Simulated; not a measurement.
Born–Oppenheimer molecular dynamics of C₃H₁₀FNSi (16 atoms, charge 0, multiplicity 1). It starts from a relaxed structure.

The calculation used RKS B3LYP-D4/STO-3G.

| Item | Value |
| --- | --- |
| ensemble | NVE (velocity Verlet) |
| time step | 0.5 fs |
| steps asked | 166 |
| starting velocities drawn for | 100 K |
| masses | H 3.016 u |
| seed | 48289 |

First frame:

```xyz
16
Properties=species:S:1:pos:R:3
C 0.878 0.717 1.774
N 1.088 0.356 0.314
C -0.092 -0.481 -0.202
C 0.361 -1.058 -1.598
F -0.355 -1.572 0.671
Si -1.636 0.656 -0.415
H 1.821 1.133 2.167
H 0.577 -0.146 2.402
H 0.096 1.492 1.850
H 1.907 -0.322 0.328
H -0.441 -1.667 -2.042
H 1.254 -1.692 -1.477
H 0.606 -0.234 -2.285
H -2.643 -0.078 -1.146
H -1.267 1.833 -1.164
H -2.176 1.040 0.867
```

Problem. How far do the bonds stretch over the last three quarters of this one trajectory? (Pairs bonded in most of those frames.)

Solution. 
| bond | mean (Å) | spread (Å) | shortest | longest |
| --- | --- | --- | --- | --- |
| C1–N2 | 1.513 | 0.011 | 1.49 | 1.53 |
| C1–H7 | 1.105 | 0.006 | 1.09 | 1.12 |
| C1–H8 | 1.110 | 0.011 | 1.09 | 1.13 |
| C1–H9 | 1.104 | 0.020 | 1.07 | 1.13 |
| N2–C3 | 1.528 | 0.019 | 1.50 | 1.57 |
| N2–H10 | 1.061 | 0.003 | 1.06 | 1.07 |
| C3–C4 | 1.578 | 0.026 | 1.54 | 1.62 |
| C3–F5 | 1.423 | 0.016 | 1.40 | 1.45 |
| C3–Si6 | 1.931 | 0.013 | 1.91 | 1.95 |
| C4–H11 | 1.101 | 0.006 | 1.09 | 1.11 |
| C4–H12 | 1.102 | 0.006 | 1.09 | 1.11 |
| C4–H13 | 1.100 | 0.005 | 1.09 | 1.11 |
| Si6–H14 | 1.444 | 0.011 | 1.43 | 1.46 |
| Si6–H15 | 1.444 | 0.009 | 1.43 | 1.46 |
| Si6–H16 | 1.444 | 0.010 | 1.43 | 1.46 |

Mean temperature of the second half: 45 K. The conserved energy stayed within 0.024 meV per atom of its start (net change 0.0091 meV per atom), so the integration is sound. The temperature averaged 0.45 of the 100 K drawn at the start: a run that starts near a minimum puts about half its kinetic energy into the potential. A run of 0.083 ps of so small a system gives no equilibrium averages. Limits of this set-up: minimal basis.

Run time: 6.6 min on 1 thread of Arm Neoverse V2, with other jobs on the host, peak memory 0.1 GiB.
